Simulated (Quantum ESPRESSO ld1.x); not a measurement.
Results of a calculation; reference values are marked as such.
Species: Cm4+. Configuration: [Rn] 5f6 (the NIST ground configuration). Code: ld1.x of Quantum ESPRESSO 7.5. Model: Dirac Kohn-Sham, revPBE, spin-unpolarised, spherical densities, point nucleus; open shells fill j = l - 1/2 first.

Normalised radial functions P(r) = r R(r) (large component), r in bohr:

```
   r/bohr * 5d3/2, o 5d5/2, + 6p1/2 (the largest magnitude, 1.31, reaches the edge; | marks zero, & curves that meet)
 0.001957                             &+
  0.00261                             &+
 0.003509                             &+
 0.004681                             &+
 0.006293                             & +
 0.008393                             & +
  0.01128                             &  +
  0.01517                             |&  +
  0.02023                             |o* +
  0.02721                             |  &+
  0.03629                             |  +o*
  0.04878                             +      o*
  0.06507                          +  |         &
  0.08748                        +    |          &
   0.1176                         +   |     *o
   0.1569                          *o | +
   0.2109                *o           |      +
   0.2813              o*             |    +
   0.3782                        +o * |
   0.5044                  +          |             o *
   0.6782                        +    |                         o*
   0.9118                             |          +           *o
    1.216                             |           *o      +
    1.635                             |   *o            +
    2.181                             |&        +
    2.932                             &  +
     3.91                             &+
    5.257                             &
```

5d3/2: eigenvalue -166.94 eV, 2 radial nodes at r = 0.144, 0.392 bohr, <r> = 0.788 bohr, 90 % of the charge inside 1.14 bohr. 5d5/2: eigenvalue -155.95 eV, 2 radial nodes at r = 0.150, 0.404 bohr, <r> = 0.815 bohr, 90 % of the charge inside 1.18 bohr. 6p1/2: eigenvalue -72.784 eV, 4 radial nodes at r = 0.0486, 0.144, 0.334, 0.747 bohr, <r> = 1.46 bohr, 90 % of the charge inside 2.08 bohr.

Timing: the run behind this took 1 s (wall time) on one thread (processor not recorded).
